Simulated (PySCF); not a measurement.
`FC[C@@H]1COC[C@H](C(F)F)C1`: 4 charge schemes on one density

C7H11F3O.
Z-matrix (Å and degrees, PBE0-D3(BJ)/def2-SVP geometry), rows numbered from 1:
```
F 
C   1  1.3739
C   2  1.5121  1  110.34
C   3  1.5255  2  111.58  1  -179.62
O   4  1.3994  3  111.59  2   179.44
C   5  1.4019  4  112.91  3    61.60
C   6  1.5284  5  111.29  4   -60.75
C   7  1.5105  6  111.91  5   179.54
F   8  1.3541  7  110.44  6    57.44
F   8  1.3569  7  110.71  6   -61.20
C   7  1.5253  6  110.10  5    54.88
H   2  1.1040  1  108.45  3  -121.66
H   2  1.1053  1  108.15  3   121.19
H   3  1.1049  2  107.89  1   -62.11
H   4  1.1120  3  109.43  2   -58.26
H   4  1.1011  3  111.14  2    60.42
H   6  1.0983  5  107.10  4   178.14
H   6  1.1089  5  110.63  4    60.82
H   7  1.1041  6  107.76  5   -63.90
H   8  1.1049  7  112.42  6   178.33
H  11  1.1013  3  109.96  2   -60.94
H  11  1.1051  3  109.22  2    56.03
```

Density: PBE0/pcSseg-1 (PySCF); schemes: Mulliken, IAO, Hirshfeld and ESP-fitted. The structure is a single PBE0-D3(BJ)/def2-SVP conformer in the gas phase; no vibrational or solvent corrections.

Problem. Which atoms carry the highest charge in the Mulliken, IAO, Hirshfeld and ESP-fitted schemes?

Solution. All schemes agree: Mulliken C8 (+0.598); IAO C8 (+0.449); Hirshfeld C8 (+0.152); ESP-fitted C8 (+0.218).

Problem. At which atom do the 4 schemes differ most?

Solution. At C3: from -0.431 (Mulliken) to +0.120 e (ESP-fitted), 0.551 e apart.

Problem. Tabulate the Mulliken, IAO, Hirshfeld and ESP-fitted charges.

Solution. In e:

```
atom                 environment  Mulliken     IAO  Hirshfeld  ESP-fitted
  F1              alkyl fluorine    -0.335  -0.325     -0.113      -0.210
  C2              sp3 C–F carbon    +0.266  +0.050     +0.029      -0.066
  C3               sp3 CH carbon    -0.431  -0.136     -0.043      +0.120
  C4  sp3 carbon bound to oxygen    +0.134  -0.050     +0.005      -0.070
  O5         cyclic ether oxygen    -0.504  -0.386     -0.141      -0.365
  C6  sp3 carbon bound to oxygen    +0.143  -0.057     -0.004      +0.056
  C7               sp3 CH carbon    -0.424  -0.159     -0.053      -0.094
  C8                 CHF2 carbon    +0.598  +0.449     +0.152      +0.218
  F9     fluorine of a CF2 group    -0.302  -0.306     -0.099      -0.199
 F10     fluorine of a CF2 group    -0.305  -0.309     -0.097      -0.195
 C11             ring CH2 carbon    -0.146  -0.263     -0.076      -0.253
 H12          methylene hydrogen    +0.111  +0.135     +0.046      +0.094
 H13          methylene hydrogen    +0.097  +0.129     +0.042      +0.097
 H14            methine hydrogen    +0.135  +0.137     +0.038      +0.072
 H15          methylene hydrogen    +0.090  +0.106     +0.031      +0.071
 H16          methylene hydrogen    +0.125  +0.148     +0.048      +0.110
 H17          methylene hydrogen    +0.137  +0.160     +0.045      +0.102
 H18          methylene hydrogen    +0.104  +0.118     +0.028      +0.085
 H19            methine hydrogen    +0.143  +0.146     +0.044      +0.107
 H20            methine hydrogen    +0.096  +0.138     +0.049      +0.114
 H21          methylene hydrogen    +0.144  +0.143     +0.038      +0.094
 H22          methylene hydrogen    +0.126  +0.130     +0.031      +0.113
```

Mean size of the charges over all atoms: Mulliken 0.222 e, IAO 0.181 e, ESP-fitted 0.132 e, Hirshfeld 0.057 e. Each set sums to the total charge, 0, to within 0.001 e. The Mulliken scheme counts on each atom the diagonal of the density matrix times the overlap matrix over that atom's basis functions. The Hirshfeld scheme weights the molecular density at each point by an atom's share of the summed free-atom densities.

Problem. How many electrons does the ESP-fitted scheme count on C6?

Solution. Z − q = 6 − (+0.056) = 5.944.

Problem. How closely do the schemes follow one another over all atoms?

Solution. Correlation coefficient and root-mean-square difference: IAO with Hirshfeld 0.99, 0.142 e; Mulliken with Hirshfeld 0.92, 0.205 e; IAO with ESP-fitted 0.91, 0.097 e; Hirshfeld with ESP-fitted 0.90, 0.095 e; Mulliken with IAO 0.89, 0.123 e; Mulliken with ESP-fitted 0.72, 0.190 e.

Problem. Sum the charges by element, for elements with more than one atom.

Solution. 
| element | atoms | Mulliken | IAO | Hirshfeld | ESP-fitted |
| --- | --- | --- | --- | --- | --- |
| F | 3 | -0.942 | -0.939 | -0.308 | -0.604 |
| C | 7 | +0.140 | -0.165 | +0.010 | -0.091 |
| H | 11 | +1.306 | +1.491 | +0.441 | +1.059 |

Cost: the PBE0/pcSseg-1 NMR shielding run behind this (22 atoms in its input) needed 50 s of wall time on 2 threads of Intel Xeon at 2.8 GHz, with a peak memory of 2 GiB. The host was shared with other jobs, which can slow a run.
